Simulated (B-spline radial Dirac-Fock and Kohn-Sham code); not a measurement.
## X-ray scattering factor of Hs⁹⁹⁺

System: the Hs⁹⁹⁺ ion in the configuration 1s2 2s2 2p5 (predicted ground configuration).

Level of theory: Dirac-Fock densities; a radial atomic solver. f₀ is the Fourier transform of the spherical electron density, S the Waller-Hartree incoherent function, and s = sin θ/λ. The electron scattering factor follows from the Mott-Bethe formula f_e = 0.023934 Å⁻¹·(Z − f₀)/s².

```tsv
s (Å⁻¹)	f₀	S	f_e (Å)
0	9.000	0.000	–
0.05	9.000	0.000	947.789
0.1	8.999	0.001	236.949
0.15	8.997	0.003	105.312
0.2	8.995	0.006	59.239
0.25	8.993	0.009	37.914
0.3	8.990	0.013	26.330
0.35	8.986	0.018	19.345
0.4	8.982	0.023	14.812
0.45	8.977	0.029	11.704
0.5	8.971	0.036	9.481
0.6	8.959	0.052	6.585
0.7	8.944	0.070	4.838
0.8	8.927	0.092	3.705
0.9	8.908	0.116	2.928
1	8.887	0.142	2.372
1.1	8.863	0.172	1.961
1.2	8.838	0.204	1.648
1.4	8.780	0.275	1.212
1.6	8.714	0.357	0.928
1.8	8.641	0.448	0.734
2	8.560	0.547	0.595
2.5	8.326	0.830	0.382
3	8.053	1.154	0.266
3.5	7.749	1.509	0.196
4	7.418	1.885	0.150
5	6.710	2.664	0.097
6	5.982	3.427	0.068
```

f₀ starts at the number of electrons, 9. The sum of ⟨r²⟩ over the electrons is 0.01551 bohr². For an ion f_e diverges as s goes to zero, because of the net charge.

Values without a named source are computed, but for edge energies of neutral atoms, which are taken from tables.
